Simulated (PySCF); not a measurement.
CF₃, charge +1, singlet, at a GFN2-xTB geometry (a state made from the parent by changing its charge).

Input for PySCF:
```python
from pyscf import gto, scf, dft

mol = gto.M(
    atom='''
F    -0.60879721    1.07665952    0.03086995
C    -0.00000000    0.00000000    0.00000000
F    -0.62832655   -1.06492312   -0.04390022
F     1.23712376   -0.01173641    0.01303027
''',
    basis='6-31g**',
    charge=1,
    verbose=4,
)

mf = dft.RKS(mol)
mf.xc = 'pbe'
mf.grids.atom_grid = (99, 590)
mf.grids.prune = None
mf.kernel()
```

Task: What does this run give for the number of basis functions, HOMO energy, Mulliken (on the basis functions themselves) charges in atom order, nuclear repulsion energy, HOMO-LUMO gap?

Result: 
| Quantity | Value |
|---|---|
| number of basis functions | 56 |
| HOMO energy | -19.20 eV |
| Mulliken (on the basis functions themselves) charges in atom order | F1 0.02, C2 0.95, F3 0.02, F4 0.02 |
| nuclear repulsion energy | 129.2936 Eh |
| HOMO-LUMO gap | 7.70 eV |
